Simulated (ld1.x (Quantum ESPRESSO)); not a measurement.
# Pseudopotential generation for iodine: TM, PBEsol, scalar-relativistic.

The input file (ld1.x (Quantum ESPRESSO) 7.5):

```
&input
   title='I', zed=53., rel=1, dft='PBESOL', iswitch=3,
   config='[Kr] 4d10 5s2 5p3',
   nld=2, rlderiv=2.30, eminld=-5.0, emaxld=5.0, deld=0.02
 /
 &inputp
   pseudotype=2, tm=.true., lloc=1,
   nlcc=.true., new_core_ps=.true.,
   file_pseudopw='I.UPF', file_wfcaegen='ae.wfc', file_wfcncgen='nc.wfc', file_beta='beta', file_chi='chi'
 /
2
5S  1  0   2.00   0.00  1.35  1.35  0.0
5P  2  1   3.00   0.00  2.10  2.10  0.0
 &test
   configts(1)='5s2 5p3'
 /
```

Command:

```bash
ld1.x < I.in > I.out
```

Resulting log (shortened: banner, matrices, multipoles, cross overlaps and the repeated all-electron block are left out):

```
Program LD1 v.7.5
     --------------------------- All-electron run ----------------------------

     I
     scalar relativistic calculation

     atomic number is 53.00
     dft =PBESOL   lsd =0 sic =0 latt =0  beta=0.20 tr2=1.0E-14
     Exchange-correlation= PBESOL
                           (   1   4  10   8   0   0   0)
     mesh =1247 r(mesh) =  99.95380 a.u. xmin = -7.00 dx = 0.01250
     1 Ry =  13.60569312 eV, c = 137.03599908

     n l     nl                  e(Ry)          e(Ha)          e(eV)
     1 0     1S 1( 2.00)     -2424.6789     -1212.3394    -32989.4364
     2 0     2S 1( 2.00)      -375.9201      -187.9601     -5114.6540
     2 1     2P 1( 6.00)      -337.6089      -168.8045     -4593.4034
     3 0     3S 1( 2.00)       -77.0597       -38.5299     -1048.4507
     3 1     3P 1( 6.00)       -64.6466       -32.3233      -879.5625
     4 0     4S 1( 2.00)       -14.7552        -7.3776      -200.7550
     4 1     4P 1( 6.00)       -10.8619        -5.4310      -147.7843
     3 2     3D 1(10.00)       -46.0451       -23.0225      -626.4750
     4 2     4D 1(10.00)        -5.1842        -2.5921       -70.5341
     5 0     5S 1( 2.00)        -2.6519        -1.3259       -36.0804
     5 1     5P 1( 3.00)        -1.8028        -0.9014       -24.5283

     final scf error:  8.1E-15 reached in  19 iterations

     Etot =  -14224.574753 Ry,   -7112.287377 Ha, -193535.198896 eV

     Ekin =   14930.356933 Ry,    7465.178466 Ha,  203137.854645 eV
     Encl =  -34349.965541 Ry,  -17174.982771 Ha, -467355.089941 eV
     Eh   =    5549.804752 Ry,    2774.902376 Ha,   75508.940344 eV
     Exc  =    -354.770896 Ry,    -177.385448 Ha,   -4826.903943 eV

     normalization and overlap integrals

     s(1S/1S) =  1.000000  <r> =   0.0272  <r2> =    0.0010  r(max) =   0.0175
     s(2S/2S) =  1.000000  <r> =   0.1172  <r2> =    0.0162  r(max) =   0.0995
     s(2P/2P) =  1.000000  <r> =   0.1025  <r2> =    0.0128  r(max) =   0.0794
     s(3S/3S) =  1.000000  <r> =   0.3143  <r2> =    0.1129  r(max) =   0.2843
     s(3P/3P) =  1.000000  <r> =   0.3123  <r2> =    0.1131  r(max) =   0.2807
     s(4S/4S) =  1.000000  <r> =   0.7399  <r2> =    0.6185  r(max) =   0.6820
     s(4P/4P) =  1.000000  <r> =   0.7918  <r2> =    0.7144  r(max) =   0.7169
     s(3D/3D) =  1.000000  <r> =   0.2887  <r2> =    0.0986  r(max) =   0.2327
     s(4D/4D) =  1.000000  <r> =   0.9188  <r2> =    0.9877  r(max) =   0.7825
     s(5S/5S) =  1.000000  <r> =   1.8732  <r2> =    3.9421  r(max) =   1.6773
     s(5P/5P) =  1.000000  <r> =   2.2026  <r2> =    5.4784  r(max) =   1.9246

     ------------------------ End of All-electron run ------------------------

     --------------------- Generating NC pseudopotential ---------------------

      Generating local pot.: lloc=1, matching radius rcloc =   2.1000

      Computing core charge for nlcc:

       r > 1.41 : true rho core
      Core charge pseudized with two Bessel functions
      Integrated core pseudo-charge :  17.14

      Wfc   5S  rcut= 1.356  Using Troullier-Martins method

     ------------------- End of pseudopotential generation -------------------

     Computing logarithmic derivative in   2.30707
     Computing logarithmic derivative in   2.30707
     Computing the partial wave expansion
     R is outside the sphere for l=    0 j= 0.00
       no projector for channel:   1

     ---------------------- Testing the pseudopotential ----------------------

     I
     scalar relativistic calculation

     atomic number is 53.00   valence charge is  7.00
     dft =PBESOL   lsd =0 sic =0 latt =0  beta=0.20 tr2=1.0E-14
     mesh =1247 r(mesh) =  99.95380 xmin = -7.00 dx = 0.01250

     n l     nl             e AE (Ry)        e PS (Ry)    De AE-PS (Ry)
     1 0     5S   1( 2.00)       -2.65186       -2.65185       -0.00001
     2 1     5P   1( 3.00)       -1.80279       -1.80280        0.00000

     eps = 5.7E-16  iter =  9

     Etot =  -14224.574753 Ry,   -7112.287377 Ha, -193535.198896 eV
     Etotps =   -56.152675 Ry,     -28.076337 Ha,    -763.996061 eV

     Ekin =       5.496418 Ry,       2.748209 Ha,      74.782580 eV
     Encl =     -32.082073 Ry,     -16.041036 Ha,    -436.498837 eV
     Ehrt =      10.818605 Ry,       5.409303 Ha,     147.194623 eV
     Ecxc =     -39.642542 Ry,     -19.821271 Ha,    -539.364261 eV
     (Ecc =     -35.293929 Ry,     -17.646964 Ha,    -480.198362 eV)
     Epseu=      -0.743084 Ry,      -0.371542 Ha,     -10.110166 eV

     ---------------------- End of pseudopotential test ----------------------
```

Generation and configuration tests took about 0.99 s on one core of a shared server CPU.

Transferability test of the new file with ld1.x, input:

```
&input
   title='I', zed=53., rel=1, dft='PBESOL', iswitch=2,
   config='[Kr] 4d10 5s2 5p3'
 /
 &test
   file_pseudo='I.UPF', nconf=8,
   configts(1)='5s2 5p3',
   configts(2)='5s2 5p5',
   configts(3)='5s2 5p4',
   configts(4)='5s2 5p2',
   configts(5)='5s1 5p6',
   configts(6)='5s2 5p1',
   configts(7)='5s2 5p4.5',
   configts(8)='5s2 5p5.3'
 /
```

```bash
ld1.x < I.test.in > I.test.out
```

Pseudopotential blocks of its output, shortened (energy terms left out):

```
     ---------------------- Testing the pseudopotential ----------------------

     n l     nl             e AE (Ry)        e PS (Ry)    De AE-PS (Ry)
     1 0     5S   1( 2.00)       -2.65186       -2.65185       -0.00001
     2 1     5P   1( 3.00)       -1.80279       -1.80280        0.00000

     eps = 8.3E-15  iter =  8

     Etot =  -14224.574753 Ry,   -7112.287377 Ha, -193535.198896 eV
     Etotps =   -56.152676 Ry,     -28.076338 Ha,    -763.996077 eV

     ---------------------- End of pseudopotential test ----------------------

          ---------------------- Testing the pseudopotential ----------------------

     n l     nl             e AE (Ry)        e PS (Ry)    De AE-PS (Ry)
     1 0     5S   1( 2.00)       -1.28241       -1.28259        0.00018
     2 1     5P   1( 5.00)       -0.52165       -0.52191        0.00026

     eps = 5.5E-15  iter = 12

     Etot =  -14226.855743 Ry,   -7113.427871 Ha, -193566.233339 eV
     Etotps =   -58.434397 Ry,     -29.217199 Ha,    -795.040475 eV
     dEtot_ae =      -2.280989 Ry
     dEtot_ps =      -2.281721 Ry,   Delta E=       0.000732 Ry

     ---------------------- End of pseudopotential test ----------------------

          ---------------------- Testing the pseudopotential ----------------------

     n l     nl             e AE (Ry)        e PS (Ry)    De AE-PS (Ry)
     1 0     5S   1( 2.00)       -1.93353       -1.93336       -0.00017
     2 1     5P   1( 4.00)       -1.13018       -1.13019        0.00001

     eps = 4.0E-15  iter = 16

     Etot =  -14226.036179 Ry,   -7113.018090 Ha, -193555.082609 eV
     Etotps =   -57.614474 Ry,     -28.807237 Ha,    -783.884854 eV
     dEtot_ae =      -1.461426 Ry
     dEtot_ps =      -1.461798 Ry,   Delta E=       0.000372 Ry

     ---------------------- End of pseudopotential test ----------------------

          ---------------------- Testing the pseudopotential ----------------------

     n l     nl             e AE (Ry)        e PS (Ry)    De AE-PS (Ry)
     1 0     5S   1( 2.00)       -3.42221       -3.42365        0.00144
     2 1     5P   1( 2.00)       -2.52540       -2.52627        0.00087

     eps = 7.5E-16  iter =  7

     Etot =  -14222.414945 Ry,   -7111.207473 Ha, -193505.813214 eV
     Etotps =   -53.991946 Ry,     -26.995973 Ha,    -734.597853 eV
     dEtot_ae =       2.159808 Ry
     dEtot_ps =       2.160730 Ry,   Delta E=      -0.000922 Ry

     ---------------------- End of pseudopotential test ----------------------

          ---------------------- Testing the pseudopotential ----------------------

     n l     nl             e AE (Ry)        e PS (Ry)    De AE-PS (Ry)
     1 0     5S   1( 1.00)       -1.33546       -1.33830        0.00283
     2 1     5P   1( 6.00)       -0.56078       -0.56097        0.00019

     eps = 2.5E-15  iter = 13

     Etot =  -14226.087998 Ry,   -7113.043999 Ha, -193555.787637 eV
     Etotps =   -57.665373 Ry,     -28.832686 Ha,    -784.577367 eV
     dEtot_ae =      -1.513245 Ry
     dEtot_ps =      -1.512697 Ry,   Delta E=      -0.000548 Ry

     ---------------------- End of pseudopotential test ----------------------

          ---------------------- Testing the pseudopotential ----------------------

     n l     nl             e AE (Ry)        e PS (Ry)    De AE-PS (Ry)
     1 0     5S   1( 2.00)       -4.23395       -4.23933        0.00538  !
     2 1     5P   1( 1.00)       -3.28763       -3.29127        0.00364

     eps = 3.8E-16  iter =  7

     Etot =  -14219.512137 Ry,   -7109.756068 Ha, -193466.318488 eV
     Etotps =   -51.086293 Ry,     -25.543147 Ha,    -695.064429 eV
     dEtot_ae =       5.062617 Ry
     dEtot_ps =       5.066383 Ry,   Delta E=      -0.003766 Ry

     ---------------------- End of pseudopotential test ----------------------

          ---------------------- Testing the pseudopotential ----------------------

     n l     nl             e AE (Ry)        e PS (Ry)    De AE-PS (Ry)
     1 0     5S   1( 2.00)       -1.59827       -1.59825       -0.00002
     2 1     5P   1( 4.50)       -0.81673       -0.81686        0.00014

     eps = 2.2E-15  iter = 18

     Etot =  -14226.522065 Ry,   -7113.261033 Ha, -193561.693427 eV
     Etotps =   -58.100532 Ry,     -29.050266 Ha,    -790.498002 eV
     dEtot_ae =      -1.947312 Ry
     dEtot_ps =      -1.947856 Ry,   Delta E=       0.000544 Ry

     ---------------------- End of pseudopotential test ----------------------

          ---------------------- Testing the pseudopotential ----------------------

     n l     nl             e AE (Ry)        e PS (Ry)    De AE-PS (Ry)
     1 0     5S   1( 2.00)       -1.10389       -1.10419        0.00030
     2 1     5P   1( 5.30)       -0.35491       -0.35523        0.00032

     eps = 9.9E-16  iter = 18

     Etot =  -14226.986977 Ry,   -7113.493489 Ha, -193568.018880 eV
     Etotps =   -58.565760 Ry,     -29.282880 Ha,    -796.827760 eV
     dEtot_ae =      -2.412224 Ry
     dEtot_ps =      -2.413084 Ry,   Delta E=       0.000860 Ry

     ---------------------- End of pseudopotential test ----------------------
```
